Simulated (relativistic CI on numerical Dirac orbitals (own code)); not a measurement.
Radial Dirac CI calculation of Rf¹⁰⁺.

Command:

```sh
python run_levels.py task.json out
```

Input:

```
atom Rf  Z=104  charge=10  electrons=94
nucleus A=267  rms_radius_fm=5.9532
hamiltonian dirac-coulomb  breit=on  qed=on  c_scale=1
orbitals kli  potential=per-configuration
slater_scale 1
correlation none
mixing on
grid step=0.0125 r_max=23.6
scf mixing=1.3 start=green max_iterations=58 tolerance=2e-08 node_fill=0.05
configurations
  [Rn] 5f8
end
```

Output:

```
SCF 1: [Rn] 5f8
 iter      energy (Ha)   residual   last orbital (Ha)
    1    -38447.159167   5.75e+00    -12.13636
    2    -38079.088332   1.31e+01     -4.14129
    3    -38660.297937   1.00e+00     -8.30048
    4    -38662.686476   7.71e-01     -7.43405
    5    -38664.584277   1.54e-01     -6.81329
    6    -38664.633167   4.29e-02     -6.57350
    7    -38664.650274   5.24e-03     -6.63101
    8    -38664.649099   6.59e-04     -6.62322
    9    -38664.649229   2.21e-05     -6.62407
   10    -38664.649223   1.83e-05     -6.62401
   11    -38664.649226   1.52e-07     -6.62404
   12    -38664.649226   5.61e-08     -6.62404
   13    -38664.649226   9.62e-10     -6.62404
orbital energies (Ha): 5p3/2 -18.0907  5d3/2 -13.3563  5d5/2 -12.6517  6s -8.8765  6p1/2 -7.7255  6p3/2 -6.6240  5f5/2 -7.1673  5f7/2 -7.0284
configuration averages (Ha): Dirac-Coulomb, Breit, QED
  5f8                         -38664.649226   59.524444   42.813700
levels: no., configuration, term, J, E (cm-1), weight
   1 5f8                    7F   6                0.0  0.55
   2 5f8                    5D   4             7177.7  0.32
   3 5f8                    7F   5            14532.1  0.70
   4 5f8                    7F   2            17244.1  0.35
   5 5f8                    7F   3            19629.6  0.55
   6 5f8                    7F   0            24195.8  0.50
   7 5f8                    7F   1            24847.5  0.58
   8 5f8                    7F   6            27246.2  0.21
   9 5f8                    7F   4            34317.8  0.37
  10 5f8                    5L   10           38214.8  0.52
  11 5f8                    5H   7            39359.1  0.23
  12 5f8                    5D   4            40003.9  0.42
  13 5f8                    5H   5            42324.0  0.28
  14 5f8                    5L   8            43882.4  0.26
lowest total energy -38562.845955 Ha
end: converged
```

Against the reference input this run has: SCF mixing 1.3. The reference run ends at -38562.845955 Ha with Breit and QED terms. The iteration limit was 58 against 150. The change (SCF mixing 1.3) leaves the energy and the levels as they were.
